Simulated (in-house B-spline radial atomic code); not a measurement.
Spin-orbit splittings of orbital energies (j = l + 1/2 less j = l - 1/2) and ratios of mean radii (lower j over upper j) along the 32-electron series, configuration [Ar] 3d10 4s2 4p2. Computed with a radial B-spline atomic code at the basis-set limit: Dirac-Hartree-Fock, average of the configuration, finite nuclei.

For ions that NIST doesn't list, the configuration is carried over from the isoelectronic series.

| ion | Z | splitting of 3d (eV) | radius ratio of 3d | splitting of 4p (eV) | radius ratio of 4p | splitting of 3p (eV) | radius ratio of 3p |
| --- | --- | --- | --- | --- | --- | --- | --- |
| Md69+ | 101 | 295.13 | 0.95519 | 532.24 | 0.90132 | 1534.93 | 0.86069 |
| No70+ | 102 | ? | ? | ? | ? | ? | ? |
| Lr71+ | 103 | 323.45 | 0.95327 | 594.76 | 0.89599 | 1709.47 | 0.85336 |
| Rf72+ | 104 | 338.38 | 0.9523 | 628.49 | 0.89322 | 1803.56 | 0.84955 |
| Db73+ | 105 | 353.82 | 0.95132 | 663.97 | 0.89037 | 1902.52 | 0.84565 |
| Sg74+ | 106 | ? | ? | ? | ? | ? | ? |
| Bh75+ | 107 | 386.34 | 0.94931 | 740.59 | 0.88445 | 2116.14 | 0.83755 |
| Hs76+ | 108 | 403.43 | 0.94829 | 781.95 | 0.88136 | 2231.44 | 0.83333 |
| Mt77+ | 109 | 421.11 | 0.94726 | 825.44 | 0.8782 | 2352.67 | 0.82902 |
| Ds78+ | 110 | 439.37 | 0.94621 | 871.24 | 0.87495 | 2480.35 | 0.82459 |
| Rg79+ | 111 | 458.24 | 0.94516 | 919.51 | 0.8716 | 2614.92 | 0.82003 |
| Cn80+ | 112 | 477.72 | 0.94409 | 970.33 | 0.86815 | 2756.64 | 0.81536 |
| Fl82+ | 114 | ? | ? | ? | ? | ? | ? |
| Mc83+ | 115 | 540.02 | 0.94082 | 1139.87 | 0.85721 | 3229.73 | 0.80053 |
| Lv84+ | 116 | 562.12 | 0.9397 | 1202.63 | 0.85334 | 3405.04 | 0.79531 |
| Ts85+ | 117 | 584.91 | 0.93858 | 1268.88 | 0.84936 | 3590.21 | 0.78993 |
| Og86+ | 118 | 608.4 | 0.93744 | 1338.81 | 0.84525 | 3785.83 | 0.7844 |

Question: Fill in the row of No70+.

Answer: splitting of 3d (eV): 309.04; radius ratio of 3d: 0.95424; splitting of 4p (eV): 562.71; radius ratio of 4p: 0.89869; splitting of 3p (eV): 1620.03; radius ratio of 3p: 0.85707.

Question: Fill in the row of Sg74+.

Answer: splitting of 3d (eV): 369.8; radius ratio of 3d: 0.95032; splitting of 4p (eV): 701.3; radius ratio of 4p: 0.88745; splitting of 3p (eV): 2006.62; radius ratio of 3p: 0.84165.

Question: Fill in the row of Fl82+.

Answer: splitting of 3d (eV): 518.6; radius ratio of 3d: 0.94192; splitting of 4p (eV): 1080.33; radius ratio of 4p: 0.86097; splitting of 3p (eV): 3063.51; radius ratio of 3p: 0.80561.

Question: With what power of Z does the column «splitting of 3d (eV)» change over this range?

Answer: A fit of the logarithm of its size against log Z from Z = 101 to 118 has slope 4.65. An unscreened hydrogenic electron would give 4 at low Z; screening makes the apparent power larger near the neutral end, and relativity raises it again at high Z.

Run times: 17 timed runs behind this took 0.44 to 0.99 s of wall time each (median 0.65 s), on one thread (processor not recorded).
